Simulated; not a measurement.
CuAs, closed-shell singlet (lowest of 2S+1 = 1, 3, 5 at CCSD(T)/def2-TZVPP on PBE0 minima; our sources give no spin for the ground state, which may be another), most abundant isotopes (62.9296 and 74.9216 u). Constants from fifth-degree fits in 1/R to seven points on the lowest solution found; no spin–orbit coupling, no relativity up to Kr; ω_e x_e and α_e move by some per cent with the fit.

Correlated levels freeze the inner cores; with def2 sets outer-core shells near the valence are correlated too. CBS: X⁻³ extrapolation of the correlation energy, Hartree–Fock from the larger set.

The values were computed with Gaussian orbitals.

| level | r_e (Å) | ω_e (cm⁻¹) | ω_e x_e (cm⁻¹) | α_e (cm⁻¹) |
|---|---|---|---|---|
| PBE/def2-TZVPP | 2.2077 | 297.2 | 0.942 | 0.000465 |
| CCSD(T)/CBS(def2-TZVPP, def2-QZVPP) | 2.1911 | 285.2 | 1.07 | 0.000564 |

Task: Derive the rotational constants, the centrifugal constant, the fundamental, the zero-point energy and the force constant.

Result: 
μ = 34.20200 u.
- PBE/def2-TZVPP: B_e = 16.8576/(μ r_e²) = 0.10113 cm⁻¹; B₀ = B_e − α_e/2 = 0.10090 cm⁻¹; D = 4B_e³/ω_e² = 4.68e-08 cm⁻¹; fundamental ω_e − 2ω_e x_e = 295 cm⁻¹; zero-point energy ω_e/2 − ω_e x_e/4 = 148 cm⁻¹; k = μ(2πcω_e)² = 178 N/m; the line J = 1 ← 0 at 2B₀ = 6.050 GHz
- CCSD(T)/CBS(def2-TZVPP, def2-QZVPP): B_e = 16.8576/(μ r_e²) = 0.10266 cm⁻¹; B₀ = B_e − α_e/2 = 0.10238 cm⁻¹; D = 4B_e³/ω_e² = 5.32e-08 cm⁻¹; fundamental ω_e − 2ω_e x_e = 283 cm⁻¹; zero-point energy ω_e/2 − ω_e x_e/4 = 142 cm⁻¹; k = μ(2πcω_e)² = 164 N/m; the line J = 1 ← 0 at 2B₀ = 6.139 GHz

Doubts at one or more of the structures used: a restricted determinant that unrestricted orbitals would lower (CCSD(T)/CBS(def2-TZVPP, def2-QZVPP)).
